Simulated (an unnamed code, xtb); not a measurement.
PBE against CCSD(T) for [GeH3]−, multiplicity 1. Each level is taken at its own relaxed geometries (xtb for GFN2-xTB; the unnamed code for the rest; where no basis is named, def2-TZVPD; correlated levels with the program's default frozen cores; DFT functionals carry a dispersion term only where D3 is named; B3LYP without a tag has the VWN-RPA local term).

The structure compared is the lowest at CCSD(T) among those that both levels reach and that pass the checks made (modes over 15 cm⁻¹, clear bonding, no singlet with degenerate open orbitals and, where defined, T1 under 0.022 for singlets or 0.03 for open shells and <S²> within 0.1 of the pure value). Its geometry at CCSD(T):

```xyz
4

Ge     0.0000     0.0000    -0.5120
H      1.3501     0.0000     0.3679
H     -0.6751     1.1692     0.3679
H     -0.6751    -1.1692     0.3679
```
Charge -1, spin multiplicity 1.

```
quantity                                                                        GFN2-xTB  B3LYP/6-31G*     HF  LDA/6-31G*  PBE  r2SCAN0  CCSD(T)
------------------------------------------------------------------------------  --------  ------------  -----  ----------  ---  -------  -------
D3h saddle (trigonal planar; mode on H atoms) above the C3v minimum (kcal/mol)         -          36.8   38.7        33.8  ___     35.2     35.6
mean Ge–H bond (Å)                                                                 1.754         1.627  1.613       1.620  ___    1.604    1.612
highest mode (cm⁻¹)                                                                  988          1740   1851        1768  ___     1820     1811
harmonic zero-point energy (kcal/mol)                                               6.81         11.22  11.88       11.18  ___    11.61    11.52
```

Question: Estimate the withheld PBE values from the levels shown.

Answer: 
- D3h saddle (trigonal planar; mode on H atoms) above the C3v minimum (kcal/mol), PBE: 36.5
- mean Ge–H bond (Å), PBE: 1.630
- highest mode (cm⁻¹), PBE: 1704
- harmonic zero-point energy (kcal/mol), PBE: 10.89

PBE − CCSD(T): D3h saddle (trigonal planar; mode on H atoms) above the C3v minimum (kcal/mol) +1.0; mean Ge–H bond (Å) +0.019; highest mode (cm⁻¹) -107; harmonic zero-point energy (kcal/mol) -0.63.

A dash: that level gave no like point that passes the checks.

Energy differences are electronic, without zero-point terms. The ab initio and DFT runs are restricted. Only some starts were tried; other isomers or loose complexes may lie lower. Modes are matched by rank, not by symmetry. 

CCSD(T) is a level with limits of its own, so these are differences from it and not errors. Atoms up to krypton are treated without relativity. Differences are taken before rounding.
Bonds are judged by distance (1.2 times the sum of covalent radii, 1.32 for bridging hydrogen, 1.5 where pieces are held stiffly; atoms across a flat four-ring of two O, N, S or halogen bridges, and doubly bridged s-block atoms, are not joined).
